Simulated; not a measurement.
Ligand redistribution between two centres

Start structure (BSiHCl6, closed shell), relaxed at PBE0-D4/def2-TZVP:

```xyz
9
angstrom
B -2.0748 -0.6548 0.5817
Cl -1.0437 -1.6224 1.5900
Cl -2.6735 -1.2984 -0.9171
Cl -2.4954 0.9591 1.0641
Si 1.5560 0.5102 -0.4998
H 0.1895 0.3505 -1.0183
Cl 1.4900 1.4303 1.3062
Cl 2.4212 -1.3144 -0.3081
Cl 2.6306 1.6398 -1.7987
```

The step: SiHCl₃ ([Cl][SiH]([Cl])[Cl]) + BCl₃ ([Cl][B]([Cl])[Cl]) → SiCl₄ ([Cl][Si]([Cl])([Cl])[Cl]) + BHCl₂ ([Cl][BH][Cl]); bonds formed: B1–H6, Cl2–Si5; bonds broken: B1–Cl2, Si5–H6. Computed with an electronic-structure code (basis: def2-TZVPP and def2-QZVPP); correlated methods freeze the cores. Extrapolation: Hartree–Fock as exp(−7.88 √X), correlation as X^−2.97. Energies below are by CCSD(T) at an estimated basis limit (MP2 extrapolated from triple and quadruple zeta, plus CCSD(T) − MP2 in triple zeta).

(1) What are the electronic barrier and the energy of the step, from the start structure to the end structure? (An estimate is asked for; the value comes from the calculation.)

T1 diagnostic: at most 0.011.

Results:

(1) By the calculation: Barrier 29.41 kcal/mol; step energy -4.27 kcal/mol (downhill); reverse barrier, their difference, 33.69 kcal/mol. Barrier and step energy count from the start structure, the reverse barrier from the end structure.

The saddle point: One imaginary mode of 132i cm⁻¹.
```csv
pair,start (Å),saddle (Å),end (Å)
B1–H6,2.95,1.32,1.19
Cl2–Si5,3.96,2.42,2.02
B1–Cl2,1.74,1.90,3.46
Si5–H6,1.47,1.64,3.51
```

Zero-point energy (harmonic, PBE0-D4): ZPE is 13.95 kcal/mol at the start and 14.66 kcal/mol at the saddle, so the barrier goes from 29.41 to 30.12 kcal/mol.

Ligand swaps between two centres remove the fluorinated layer in thermal atomic layer etching, and scramble precursors in the gas phase.

Labels in which every atom is bracketed show which atoms are joined, not bond orders.

For scale, one of the runs: CCSD(T)/def2-TZVPP, 339 basis functions, launched by `dft run in.yaml --threads 4 --pin off --events-out ev --progress --plain --max-ram 63488MiB --backend cuda --devices 0, --max-vram 37GiB`. Time: 11 s of wall clock on 4 CPU threads of an AMD EPYC 7R13 and a share of one NVIDIA H100; the host was shared. Peak host memory: 0.88 GiB.
